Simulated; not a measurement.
Reactions of `C=CC([SiH3])=S`.

Program: an electronic-structure code. Geometries: PBE0-D4/def2-TZVP. ΔE: electronic, gas phase. CCSD(T)/CBS adds triple-zeta CCSD(T) − MP2 to the extrapolated MP2 energy (def2 sets, frozen cores). This one scheme is used for every species, atoms too. DFT in def2-TZVPP. B3LYP here is the variant with VWN-RPA as its local correlation; programs differ in this. No spin–orbit coupling; open shells (•) take unrestricted orbitals. Spin–orbit coupling would lower the free atoms: a little for C, S, Si. Each species was taken in one conformer, which may not be the lowest.

| reaction | CCSD(T)/CBS(def2) (kcal/mol) |
| --- | --- |
| `C=CC([SiH3])=S` + NH₃ → `NC([SiH3])=S` + `C=C` | -5.5 |
| `C=CC([SiH3])=S` + `C#C[SiH2]S` → `C#C[SiH2]S[SiH3]` + `C=CC=S` | ? |
| `C=CC([SiH3])=S` → 3 C• + 6 H• + S• + Si• | 983.0 |
| `C=CC([SiH3])=S` + `BNC` → `BN(C)[SiH3]` + `C=CC=S` | -12.6 |
| `C=CC([SiH3])=S` + `NN` → `NN[SiH3]` + `C=CC=S` | ? |
| `C=CC([SiH3])=S` + `CB1CN1` → `CB1CN1[SiH3]` + `C=CC=S` | -21.6 |

(1) Fill in the missing values. (An estimate is asked.)

Largest T1 diagnostic: 0.018, for `NC([SiH3])=S`.

Answers

(1) Computed: `C=CC([SiH3])=S` + `C#C[SiH2]S` → `C#C[SiH2]S[SiH3]` + `C=CC=S`: -19.8 kcal/mol; `C=CC([SiH3])=S` + `NN` → `NN[SiH3]` + `C=CC=S`: -13.3 kcal/mol.

Wall times of runs on species here (4 to 13 atoms): PBE0-D4/def2-TZVPP single point (13 runs), 0.46 to 4.9 s each; PBE0-D4/def2-TZVP vibrational analysis (10 runs), 7.5 s to 3.8 min each. They ran on 2 to 4 threads of various AMD EPYC, Arm Neoverse and Intel Xeon processors (where recorded). Some hosts were shared with other jobs. The program was a development build.
